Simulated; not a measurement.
Results at the PBE0-D4/def2-TZVP geometry: LUMO energy (PBE/def2-TZVPP) -2.19 eV; size of the dipole moment (PBE/def2-TZVPP) 1.57 D; HOMO energy (PBE/def2-TZVPP) -6.01 eV.

(1) Which molecule gave them?
A. `C[SiH]1[O][AlH]1`
B. `O[SiH]1[CH2][AlH]1`
C. `[AlH2][CH]1O[SiH2]1`
D. `B[O][AlH][CH2]S`

Answers

(1) C. The others give `C[SiH]1[O][AlH]1`: -2.12, 1.28, -5.04; `B[O][AlH][CH2]S`: -1.75, 2.63, -5.63; `O[SiH]1[CH2][AlH]1`: -2.53, 0.98, -4.91.

Wall-clock times of runs on species here: PBE0-D4/def2-TZVP vibrational analysis (3 runs), 1.7 to 2.5 min each. They ran on 2 threads of Arm Neoverse V1 or Intel Xeon Platinum 8488C. Shared hosts; development build.
